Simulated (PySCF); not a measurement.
C2H6BrInO (SMILES C[CH2][In]([OH])[Br]), singlet, at a GFN2-xTB geometry (such geometries of metal compounds can be far from the true shape) (core potentials on In).

Here is a job for PySCF.
```python
from pyscf import gto, scf, dft

mol = gto.M(
    atom='''
In   -0.29021216    0.02483567   -0.26929961
Br    1.38384285    0.35380876    1.53974961
C    -0.70694450   -1.80525948   -1.54941695
C    -1.79435161   -1.52334632   -2.55921087
H    -0.98172578   -2.59282280   -0.85123883
H     0.24212229   -2.05538275   -2.01808619
H    -1.50622532   -0.71565201   -3.23465052
H    -2.72906193   -1.24900861   -2.06653197
H    -1.97970142   -2.41562287   -3.16020100
O    -1.28399899    1.70285345   -0.45158578
H    -1.97974269    1.77704161   -1.10039389
''',
    basis='def2-svpd',
    ecp={'In': 'def2-svpd'},
    verbose=4,
    max_memory=1800,
)

mf = dft.RKS(mol)
mf.xc = 'camb3lyp'
mf = mf.density_fit(auxbasis='def2-universal-jkfit')
mf.kernel()
```

Task: What does this run give for the HOMO energy, Mulliken (on the basis functions themselves) charges in atom order, number of basis functions, HOMO-LUMO gap, nuclear repulsion energy, dipole moment?

Result: 
```
Quantity                                                                                                                                                                    Value
------------------------------------------------------------------  -------------------------------------------------------------------------------------------------------------
HOMO energy                                                                                                                                                              -8.94 eV
Mulliken (on the basis functions themselves) charges in atom order  In1 1.03, Br2 -0.47, C3 -0.13, C4 0.65, H5 -0.09, H6 -0.09, H7 -0.15, H8 -0.15, H9 -0.06, O10 -0.66, H11 0.12
number of basis functions                                                                                                                                                     184
HOMO-LUMO gap                                                                                                                                                             8.10 eV
nuclear repulsion energy                                                                                                                                              445.3021 Eh
dipole moment                                                                                                                                                              4.74 D
```

Task: Roughly what does it cost on one core?

Result: very roughly 30 core-seconds.
